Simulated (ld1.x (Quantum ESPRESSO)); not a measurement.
Results of a calculation; reference values are marked as such.
Hardness and transferability of assorted potentials

Generated with ld1.x 7.5 (TM, RRKJ, ultrasoft, PAW), atompaw 4.2 or ONCVPSP 4.0.1. The cutoff is in Ry: for ld1.x and atompaw files where the sum of valence levels is converged to 10 mRy in a Bessel basis, for ONCV files where the hardest occupied wave has 1 mHa per electron of residual kinetic energy. The error is the largest all-electron minus pseudo excitation energy over each file’s own four to seven test configurations (ionisations up to +4, promotions, holes and added fractions of an electron), all of which were solved. The labels leave out finer settings (local radius, basis sizes, second energies), which also bear on the numbers. Spin-polarised tests are not counted. The rows are a selection from randomly drawn settings: files with unsolved tests, undetermined cutoffs or missed reference levels are left out.

A true bound ghost makes a file unfit for plane-wave use even where its test errors are small: the radial tests pick states by their node count and pass the ghost by.

| element | potential | cutoff (Ry) | largest error (meV) | bound ghosts |
| --- | --- | --- | --- | --- |
| N | TM, PBE, scalar-relativistic, rc 0.85/1.15 (sp), local p, core correction yes, reference 2s2 2p1.5 | 80 | +248 | none |
| F | TM, BLYP, scalar-relativistic, rc 0.80/1.20 (sp), local smoothed, core correction yes, reference 2s2 2p5 | 140 | +1318 | none |
| P | TM, PBE, scalar-relativistic, rc 1.45/1.35/1.40 (spd), local s, core correction yes, reference 3s2 3p3 | 50 | +57 | none |
| Cr | TM semilocal, PBE, scalar-relativistic, rc 2.75/4.20/1.00 (spd), local s, core correction yes, reference 3d5 4s1 4p0 | 180 | -2992 | none |
| Nb | TM, PBEsol, fully relativistic, rc 2.55/3.80/1.60 (spd), local p, core correction yes, reference 4d3 5s2 5p0 | 40 | -222 | none |
| Pd | RRKJ, PBE, scalar-relativistic, rc 1.05/0.95/1.55 (spd), local p, core correction no, reference 4s2 4p6 4d10 5s0 5p0 | 160 | +27 | none |
| Bi | RRKJ, PBEsol, scalar-relativistic, rc 1.80/1.95/2.05/1.55 (spdf), local s, core correction yes, reference 5d10 6s1.75 6p3.25 | 45 | -75 | none |
| Ac | TM, Wu–Cohen, scalar-relativistic, rc 3.50/3.70/4.10/4.35 (spdf), local s, core correction no, reference 6d1 7s2 7p0 | 8 | -117 | p |

Task: Fill in the row for Pd: TM, LDA (PZ), scalar-relativistic, rc 1.30/1.50/2.20 (spd), local s, core correction no, reference 4s2 4p6 4d10 5s0 5p0.

Result: cutoff 90 Ry, largest error +839 meV, bound ghosts: none.

Run times: 9 timed runs behind this took 0.57 to 3.7 s of wall time each (median 1.9 s), on one thread (processor not recorded).
